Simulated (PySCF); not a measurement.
Chain-length series, n-germane amino/cyano (end groups after the name). All species are isolated molecules in the gas phase. One relaxed conformer stands for each flexible species; it need not be the lowest. Strings in code marks are SMILES. All members: neutral, multiplicity 1. Level: TPSSh-D3(BJ)/def2-TZVP // PBE0-D3(BJ)/def2-SVP (PySCF), beside PBE-D3(BJ)/def2-TZVP // PBE0-D3(BJ)/def2-SVP (PySCF) at the same geometries.  Orbital energies are measured against the vacuum level.

```tsv
species	HOMO, PBE (eV)	HOMO, TPSSh-D3(BJ) (eV)
`N#[C][GeH2][NH2]` (C–Ge–N–H torsion 64°)	-6.57	-7.26
`N#[C][GeH2][GeH2][NH2]` (C–Ge–Ge–N torsion 171°, Ge–Ge–N–H torsion -70°)	-6.35	-7.01
`N#[C][GeH2][GeH2][GeH2][NH2]`	-6.25	withheld
`N#[C][GeH2][GeH2][GeH2][GeH2][NH2]`	-6.16	-6.82
`N#[C][GeH2][GeH2][GeH2][GeH2][GeH2][NH2]`	-6.10	-6.75
```

Fit y = a + b·x, y being the HOMO at the first level, to the 4 complete rows by least squares, with x = the PBE value in eV. Give a, b and the rms residual, and predict the withheld value.

Means of the 4 rows: x̄ = -6.295, ȳ = -6.96 eV. Σ(x − x̄)² = 0.1349 and Σ(x − x̄)(y − ȳ) = 0.1451, so b = 1.076 and a = ȳ − b·x̄ = -0.187 eV. The rms residual is 0.006 eV. At x = -6.25 the line gives -6.91 eV. The run for `N#[C][GeH2][GeH2][GeH2][NH2]` gave -6.91 eV, so the line is off by 0.00 eV, within twice the rms residual.

Codes: PySCF.
